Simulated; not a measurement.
Isoelectronic series with 49 electrons, each ion in its NIST ground configuration. All-electron calculation, scalar-relativistic Kohn-Sham, BLYP, spin-polarised, spherical densities, finite nucleus; open shells are filled with parallel spins first (spin-orbit coupling, left out, can overturn this in heavy ions); Fermi nuclear charge, rms radius of each element as measured or else 0.836 A^(1/3) + 0.57 fm. Program: a radial shooting solver on a logarithmic mesh with Libxc functionals. Total energies (hartree) and orbital eigenvalues (hartree) (* marks an orbital that is empty in some or all of the ions):

ion        configuration  E (hartree)   4f down*      4f up    4d down      4d up
Pm12+  [Kr] 4d10 4f1 5s2   -9980.7425   -7.70457   -7.74472  -12.41446  -12.45532
Gd15+      [Kr] 4d10 4f3  -11200.4211  -10.85170  -10.98580  -16.23334  -16.36639
Ho18+      [Kr] 4d10 4f3  -12502.3513  -15.18359  -15.33614  -21.26589  -21.41321
Yb21+      [Kr] 4d10 4f3  -13887.3361  -20.12167  -20.29210  -26.90033  -27.06072
Ta24+      [Kr] 4d10 4f3  -15357.5544  -25.65305  -25.84098  -33.12971  -33.30246
Os27+      [Kr] 4d10 4f3  -16915.3274  -31.76957  -31.97474  -39.95052  -40.13520
Au30+      [Kr] 4d10 4f3  -18563.3546  -38.46583  -38.68803  -47.36121  -47.55751
Pb33+      [Kr] 4d10 4f3  -20304.5002  -45.73813  -45.97719  -55.36144  -55.56919
At36+      [Kr] 4d10 4f3  -22142.1565  -53.58385  -53.83964  -63.95176  -64.17081
Ra39+      [Kr] 4d10 4f3  -24079.5674  -62.00123  -62.27364  -73.13338  -73.36367
Pa42+      [Kr] 4d10 4f3  -26121.8628  -70.98893  -71.27786  -82.90781  -83.14930
Pu45+      [Kr] 4d10 4f3  -28272.1933  -80.54629  -80.85166  -93.27733  -93.52999
Bk48+      [Kr] 4d10 4f3  -30538.2945  -90.67253  -90.99428  -104.2439  -104.5078
Fm51+      [Kr] 4d10 4f3  -32923.9243  -101.3677  -101.7058  -115.8107  -116.0857
Lr54+      [Kr] 4d10 4f3  -35436.8696  -112.6316  -112.9859  -127.9803  -128.2666

Timing: 15 timed runs behind this took 0.2 to 0.31 s of wall time each (median 0.28 s), on one thread (processor not recorded).
